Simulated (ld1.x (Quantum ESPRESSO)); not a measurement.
# Ca (Z = 20): TM pseudisation with PW91, scalar-relativistic reference atom.

calcium (Ca), norm-conserving Troullier–Martins (Kleinman–Bylander form), made with ld1.x (Quantum ESPRESSO) 7.5 (PW91, scalar-relativistic). Core [Ne], reference 3s2 3p6 3d0 4s1 4p0 (charge +1). Waves: 3s (bound): rc 1.25 bohr; 3p (bound): rc 1.40 bohr; 3d (bound, empty): rc 3.30 bohr. Local part: all-electron potential smoothed inside 3.15 bohr (lloc = -1). Core correction: a·sin(br)/r model core inside 1.15 bohr.

Occupied shells without a wave of their own: 4s. They enter only through the test configuration that unscreens the potential, and ld1.x also counts them in the model core charge.

All-electron outer shells of the reference configuration (PW91, scalar-relativistic, ld1.x):

| shell | level (eV) | outermost node (bohr) | outermost maximum (bohr) |
| --- | --- | --- | --- |
| 2p | -342.04 | – | 0.25 |
| 3s | -54.04 | 0.45 | 0.99 |
| 3p | -34.96 | 0.42 | 1.04 |
| 4s | -8.99 | 1.42 | 3.13 |
| 3d | -8.40 | – | 1.24 |
| 4p | -5.96 | 1.60 | 3.83 |

What the tests gave:

```
Cutoffs needed           : 80 Ry and 110 Ry (the cutoffs (Ry, on a coarse ladder) from which the occupation-weighted sum of valence levels, in a spherical-Bessel basis at the reference potential, stays within 10 and 1 mRy of its value at 400 Ry)
Ghost test               : no extra level below or beside the all-electron valence levels (s, p, d, f tested) (spherical-Bessel basis up to 400 Ry, 20 bohr box)
Largest excitation error : +992 meV (all-electron minus pseudo) for 3s2 3p6 3d0 4s0 4p0, out of 7 test configurations
```

The potential misses its own reference levels by up to 0.8 eV. ld1.x takes every shell without a wave as core, so the model core holds the 4s electrons as well and exchange and correlation see them twice. This cancels in the reference configuration, but the file is broken for other ones, and its errors say nothing about a proper core correction.

Generation and tests took about 4.2 s on one core of a shared server CPU.
